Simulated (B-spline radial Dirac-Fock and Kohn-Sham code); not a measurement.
**Dipole and non-dipole photoemission parameters of Md 4p3/2**

System: the Md atom, configuration [Rn] 5f13 7s2; threshold 1403.4 eV (orbital energy of the model). These are calculated numbers from a radial B-spline solver; the model is Dirac-Hartree-Slater photoionisation with a Latter tail; cross sections with all multipoles, angular parameters from the dipole term and its interference with E2.

Input of the calculation (task.json; shells as n, l, electrons):

```json
{"items": [{
  "Z": 101,
  "q": 0,
  "cfg": [[1, 0, 2], [2, 0, 2], [2, 1, 6], [3, 0, 2], [3, 1, 6], [3, 2, 10], [4, 0, 2], [4, 1, 6], [4, 2, 10], [4, 3, 14], [5, 0, 2], [5, 1, 6], [5, 2, 10], [5, 3, 13], [6, 0, 2], [6, 1, 6], [7, 0, 2]],
  "A": 258,
  "rrms": 5.8921,
  "do": "xps",
  "hv": [57.7, 100, 156.0, 193.0, 222.0, 300, 367.0, 394.0, 400, 800, 807.0, 832.0, 955.0, 1070.0, 1410.0, 1486.9, 2750.0, 3250.0, 4040.0, 5490.0, 5540.0, 6000, 7700.0, 8620.0, 9630.0, 11700.0, 12000, 13400.0, 13700.0, 15000]
}]}
```

Run with: `python xray2_run.py task.json out`

For linearly polarised light dσ/dΩ = σ/(4π) [1 + β P₂(cos θ) + (δ + γ cos²θ) sin θ cos φ], with θ from the polarisation vector and φ the angle between the beam and the projection of the electron momentum on the plane normal to the polarisation.

```
hν (eV)  σ (kb)       β       γ       δ
 1486.9     119  -0.363  -0.338   0.229
   2750    53.3   1.131   0.401   0.020
   3250    41.2   1.277   0.310   0.005
   4040    28.7   1.421   0.164  -0.003
   5490    16.5   1.566  -0.008   0.001
   5540    16.2   1.569  -0.011   0.001
   6000    14.0   1.599  -0.037   0.004
   7700    8.62   1.673  -0.053   0.015
   8620    6.84   1.699  -0.021   0.020
   9630    5.41   1.720   0.035   0.026
  11700    3.54   1.749   0.192   0.035
  12000    3.35   1.752   0.217   0.036
  13400       ?       ?       ?       ?
  13700    2.49   1.766   0.371   0.041
  15000    2.03   1.773   0.497   0.045
```

Question: Give the values at 13400 eV.

Answer: σ = 2.62 kb, β = 1.764, γ = 0.343, δ = 0.040.
